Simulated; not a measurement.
Reaction (cleavage of the Si–Si bond): `[SiH3][SiH]1NC[SiH2]1` + `[SiH3]C[AsH2]` → `[SiH3]C[AsH][SiH3]` + `C1N[SiH2][SiH2]1`

Program: an electronic-structure code. Geometries: PBE0-D4/def2-TZVP. ΔE: electronic, gas phase. CCSD(T)/CBS adds triple-zeta CCSD(T) − MP2 to the extrapolated MP2 energy (def2 sets, frozen cores). Functionals use def2-TZVPP. For As outer-core shells are correlated without core-valence functions, which leaves a few kJ/mol of doubt a bond. Scalar relativity is left out up to krypton. One conformer a species, not always the lowest.

`[SiH3][SiH]1NC[SiH2]1`:

Cartesian coordinates in Å:
```
Si -0.209 1.122 -2.260
Si -0.873 0.304 -0.164
N 0.139 0.751 1.170
C 0.771 -0.434 1.756
Si -0.048 -1.735 0.607
H -1.097 0.591 -3.333
H -0.271 2.611 -2.306
H 1.190 0.710 -2.557
H -2.326 0.619 0.005
H 0.388 1.658 1.531
H 0.517 -0.575 2.813
H 1.864 -0.426 1.672
H 0.907 -2.506 -0.233
H -0.953 -2.692 1.298
```

`[SiH3]C[AsH2]`:

```xyz
10

Si    0.975   -0.619   -0.451
C    -0.826   -0.449    0.015
As   -1.305    1.310    0.787
H     1.271   -1.962   -1.027
H     1.825   -0.426    0.754
H     1.331    0.414   -1.460
H    -1.471   -0.596   -0.855
H    -1.112   -1.204    0.753
H    -0.570    2.144   -0.259
H    -0.117    1.389    1.742
```

`[SiH3]C[AsH][SiH3]`:

```xyz
13

Si   -0.195   -0.410    2.355
C     0.374    0.273    0.707
As   -1.142    0.444   -0.567
Si    0.169    0.395   -2.531
H     0.928   -0.440    3.332
H    -1.287    0.436    2.906
H    -0.708   -1.794    2.176
H     0.775    1.280    0.846
H     1.170   -0.352    0.295
H    -1.442   -1.049   -0.661
H    -0.704    0.209   -3.720
H     1.187   -0.691   -2.490
H     0.875    1.699   -2.649
```

`C1N[SiH2][SiH2]1`:

```xyz
11

C     1.099    0.182   -0.504
N    -0.193    0.735   -0.920
Si   -1.456    0.176    0.119
Si    0.451   -0.835    0.989
H     1.566   -0.443   -1.275
H     1.822    0.953   -0.212
H    -0.216    1.348   -1.719
H    -2.176    1.234    0.888
H    -2.519   -0.641   -0.539
H     0.636   -2.306    0.863
H     0.985   -0.404    2.309
```

CCSD(T)/CBS gives -5.7 kcal/mol.

Question: Another level gave -5.9 kcal/mol. Which?
A. r2SCAN/def2-TZVPP
B. ωB97M-V/def2-TZVPP
C. PBE-D4/def2-TZVPP
D. MP2/def2-TZVPP

Answer: B. ωB97M-V -5.9, PBE-D4 -3.6, MP2/def2-TZVPP -7.1, r2SCAN -4.7 kcal/mol.

Largest T1 diagnostic among the species: 0.013.

CCSD(T)/CBS has its own doubt, a few kJ/mol and more with outer-core shells, so smaller differences from it don't rank the levels.

Wall-clock times of runs on species here (10 to 14 atoms): PBE-D4/def2-TZVPP single point (4 runs), 3.4 to 3.9 s each on 2 to 4 threads; PBE0-D4/def2-TZVPP single point (4 runs), 4 to 6 s each on 2 to 4 threads; B97M-V/def2-TZVPP single point (2 runs), 12 to 16 s each on 2 threads; PBE0-D4/def2-TZVP relaxation (4 runs), 27 to 89 s each on 2 to 4 threads; PBE0-D4/def2-TZVP vibrational analysis (2 runs), 3 to 3.5 min each on 2 threads; CCSD(T)/def2-TZVPP single point (4 runs), 2.6 to 16 min each on 2 to 4 threads. They ran on Arm Neoverse V1 or Arm Neoverse V2. The hosts were shared, and the program was a development build.
